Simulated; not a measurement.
The mendelevium ion Md48+, configuration [Kr] 4d10 4f7.

Calculated with a radial shooting solver on a logarithmic mesh with Libxc functionals: Dirac Kohn-Sham, PBE, spin-unpolarised, spherical densities, finite nucleus; open shells fill j = l - 1/2 first; Fermi nuclear charge, rms radius 5.89 fm (estimated from 0.836 A^(1/3) + 0.57 fm).

Energy parts (eV):
part                       energy
total                  -934553.21
kinetic                1221804.40
electron-nucleus      -2362890.95
Hartree                 219673.56
exchange-correlation    -13140.22

Orbitals (lengths in bohr, moments of r in powers of bohr; <r^-3> diverges for s and p1/2; r(max) is where P^2 peaks):
orbital  occ.  eigenvalue (eV)      <r^2>    r(max)  <r^-3>       <r^4>
1s1/2       2        -147911.0  0.0001990  0.006778       -   1.173e-07
2s1/2       2        -30370.54   0.002880   0.04183       -  0.00001508
2p1/2       2        -29500.87   0.001933   0.02890       -   8.311e-06
2p3/2       4        -23338.28   0.003086   0.03908   49920  0.00001877
3s1/2       2        -9424.246    0.01859    0.1186       -   0.0005263
3p1/2       2        -9019.270    0.01648    0.1090       -   0.0004358
3p3/2       4        -7550.882    0.02233    0.1288   13070   0.0007776
3d3/2       4        -6919.197    0.01653   0.09823    2346   0.0004772
3d5/2       6        -6638.387    0.01805    0.1033    1701   0.0005585
4s1/2       2        -3905.000    0.07964    0.2584       -    0.008950
4p1/2       2        -3716.632    0.07766    0.2528       -    0.008686
4p3/2       4        -3276.076    0.09844    0.2871    4063     0.01377
4d3/2       4        -2982.876    0.09258    0.2717   717.6     0.01271
4d5/2       6        -2900.823    0.09829    0.2807   508.5     0.01425
4f5/2       6        -2532.832    0.08141    0.2281   139.2     0.01059
4f7/2       1        -2507.902    0.08371    0.2318   129.2     0.01113
5s1/2       0        -2093.083     0.2555    0.4847       -     0.08778
5p1/2       0        -2004.593     0.2591    0.4866       -     0.09101
5p3/2       0        -1834.053     0.3095    0.5370    1629      0.1291

The highest occupied level is 4f7/2 at -2507.9 eV. Summed over all electrons, <r^2> = 2.597 bohr^2, which gives a Langevin (diamagnetic) susceptibility term of -2.06 x 10^-6 cm^3/mol. For comparison, the ionisation energy in NIST's Atomic Spectra Database is 2480 eV (theoretical). In exact Kohn-Sham theory the highest level is minus the ionisation energy, but local and semilocal functionals leave it too shallow, through self-interaction and a potential that decays too fast; potentials with the right tail come closer. The density falls to 0.001 e/bohr^3 at r = 0.87 bohr. The electron density at the nucleus is 1.325e+07 e/bohr^3.

Beside tabulated values, note that spin-unpolarised runs miss the spin-polarisation part of the exchange energy of open shells.

The calculation behind this needed 0.11 s on one thread (processor not recorded).
